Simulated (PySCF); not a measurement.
A species of formula C5H6NOP has this rotational fingerprint, computed with wB97X-D/def2-SVPD in PySCF (dipole) on a GFN2-xTB geometry, gas phase:

```
Rotational constants : A = 4645, B = 1207, C = 963.8 MHz
Dipole components    : |μa| = 1.19 D, |μb| = 0.57 D, |μc| = 0.00 D
Inertial defect      : -3.17 u·Å²
κ                    : -0.87
```

Problem. Which candidate fits, each taken in the one conformer that was computed?
A. `[CH3:1][O:2][c:3]1[cH:4][p:5][cH:6][cH:7][n:8]1` with C1–O2–C3–C4 180°
B. `[CH3:1][O:2][c:3]1[cH:4][cH:5][p:6][cH:7][n:8]1` with C1–O2–C3–C4 180°
C. `[CH3:1][O:2][c:3]1[cH:4][n:5][cH:6][cH:7][p:8]1` with C1–O2–C3–C4 180°

Solution. B. It is COc1ccpcn1, an asymmetric top, point group Cs. The candidates at the same level (rigid rotor, commonest isotopes):

| SMILES | A (MHz) | B (MHz) | C (MHz) | μa (D) | μb (D) | μc (D) | Δ (u·Å²) | point group | rotor |
| --- | --- | --- | --- | --- | --- | --- | --- | --- | --- |
| COc1ccpcn1 | 4645 | 1207 | 963.8 | 1.19 | 0.57 | 0.00 | -3.17 | Cs | asymmetric top |
| COc1cpccn1 | 4153 | 1283 | 986.4 | 0.43 | 0.79 | 0.00 | -3.17 | Cs | asymmetric top |
| COc1cnccp1 | 3580 | 1500 | 1064 | 1.54 | 1.61 | 0.00 | -3.20 | Cs | asymmetric top |

`COc1cpccn1` has A 11 % too low; `COc1cnccp1` has B 24 % too high. In the right answer the mirror of this Cs structure is the ab plane, so μc vanishes by symmetry. No structure here is proved a minimum.

Timing: 3 timed runs behind this (TDDFT wB97X-D/def2-SVPD; inputs of 14 atoms) needed 39 s to 1.9 min of wall time each, on one thread of Arm Neoverse V1 (where recorded). Some hosts were shared with other jobs, which can slow a run.
